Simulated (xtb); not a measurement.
xtb input (GFN-FF):

```bash
xtb mol.xyz --gfnff --opt tight --chrg 0 --uhf 3
```
mol.xyz:
```
2

Mo    -0.00000000    -0.00000000    -0.03962015
H      0.00000000     0.00000000     1.66404644
```

End of the output:

```
         :::::::::::::::::::::::::::::::::::::::::::::::::::::
         ::                     SUMMARY                     ::
         :::::::::::::::::::::::::::::::::::::::::::::::::::::
         :: total energy              -0.109776919446 Eh    ::
         :: gradient norm              0.000110986406 Eh/a0 ::
         ::.................................................::
         :: bond energy               -0.090989708134 Eh    ::
         :: angle energy               0.000000000000 Eh    ::
         :: torsion energy             0.000000000000 Eh    ::
         :: repulsion energy           0.001829066092 Eh    ::
         :: electrostat energy        -0.020250760060 Eh    ::
         :: dispersion energy         -0.000365517343 Eh    ::
         :: HB energy                  0.000000000000 Eh    ::
         :: XB energy                  0.000000000000 Eh    ::
         :: bonded atm energy          0.000000000000 Eh    ::
         :: external energy            0.000000000000 Eh    ::
         :: add. restraining           0.000000000000 Eh    ::
         :: total charge              -0.000000000000 e     ::
         :::::::::::::::::::::::::::::::::::::::::::::::::::::

           -------------------------------------------------
          |                Property Printout                |
           -------------------------------------------------

molecular dipole:
                 x           y           z       tot (Debye)
 q only:        0.000       0.000      -0.534       1.357
           -------------------------------------------------
          |                Geometry Summary                 |
           -------------------------------------------------

      molecular mass/u    :       96.9677293
   center of mass at/Å    :        0.0000000       0.0000000       0.0458541
  moments of inertia/u·Å² :        0.0000000E+00   0.2443820E+01   0.2443820E+01
rotational constants/cm⁻¹ :             Infinity   0.6898065E+01   0.6898065E+01

 * 1 selected distances

     #   Z          #   Z                                           value/Å
     0   0          0   0                                         0.0000000 (max)

 * 0 distinct bonds (by element types)

   Z      Z             #   av. dist./Å        max./Å        min./Å

optimized geometry written to: xtbopt.xyz

           -------------------------------------------------
          | TOTAL ENERGY               -0.109776919446 Eh   |
          | GRADIENT NORM               0.000110986406 Eh/α |
           -------------------------------------------------
########################################################################
[WARNING] Runtime exception occurred
-1- gfnff_setup: Could not read topology file.
########################################################################

------------------------------------------------------------------------
------------------------------------------------------------------------
 total:
 SCF:
 ANC optimizer:
```
